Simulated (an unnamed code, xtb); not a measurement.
# Relative energy of two isomers of C3H8GeSi

We compare I, `CC#C[SiH2][GeH3]`, a singlet, with II, `[CH3][GeH2][C]#C[SiH3]`, a singlet. Both are isolated molecules in the gas phase, relaxed with PBE0-D3(BJ)/def2-SVP.

Quicker runs give these differences E(II) − E(I): GFN2-xTB +0.460 eV; HF/STO-3G −0.275 eV (at GFN2-xTB geometries); r2SCAN-D4/def2-SVP +0.043 eV (at GFN2-xTB geometries).

Task: Estimate which is lower in electronic energy at CCSD(T)/def2-SVP + ΔMP2/def2-TZVPP, and by roughly how much.

Result: Not settled: CCSD(T)/def2-SVP + ΔMP2/def2-TZVPP gives E(II) − E(I) = −0.165 eV, but this leans on the basis-set step: CCSD(T) alone gives −0.027 eV.

How the difference moves with the method:

| level | geometry | E(II) − E(I) (eV) | departure from the last row (eV) | job, with rough time for the two |
| --- | --- | --- | --- | --- |
| GFN2-xTB | GFN2-xTB | +0.460 | +0.625 | optimisation |
| HF/STO-3G | GFN2-xTB | −0.275 | −0.109 | single point, 0.36 s |
| r2SCAN-D4/def2-SVP | GFN2-xTB | +0.043 | +0.208 | single point, 3.1 s |
| PBE0-D3(BJ)/def2-SVP | PBE0-D3(BJ)/def2-SVP | +0.164 | +0.330 | optimisation, 23 s |
| HF/def2-SVP | PBE0-D3(BJ)/def2-SVP | −0.067 | +0.099 | part of the CCSD(T) run |
| MP2/def2-SVP | PBE0-D3(BJ)/def2-SVP | −0.080 | +0.085 | part of the CCSD(T) run |
| CCSD(T)/def2-SVP | PBE0-D3(BJ)/def2-SVP | −0.027 | +0.138 | single point |
| CCSD(T)/def2-SVP + ΔMP2/def2-TZVPP | PBE0-D3(BJ)/def2-SVP | −0.165 |  | single point, 44 s |

As drawn, II has 2 C–Ge, 1 Si–H in place of 1 C–C, 1 Ge–Si, 1 Ge–H.

GFN2-xTB, r2SCAN-D4/def2-SVP, PBE0-D3(BJ)/def2-SVP put the two in the other order. The largest departure from CCSD(T)/def2-SVP + ΔMP2/def2-TZVPP is that of GFN2-xTB, 0.625 eV. A small imaginary or near-zero mode remains, so no thermal terms are given. The last row adds to CCSD(T) the change of the MP2 difference between the two basis sets, here −0.138 eV, a large step that makes the value less sure.

The correlated steps freeze 17 core orbitals; the filled d shell of Ge is correlated, in a basis made for valence electrons. Programs: unnamed code, xtb 6.7.1; the last row on 4 threads of Arm Neoverse V1 on a shared host.
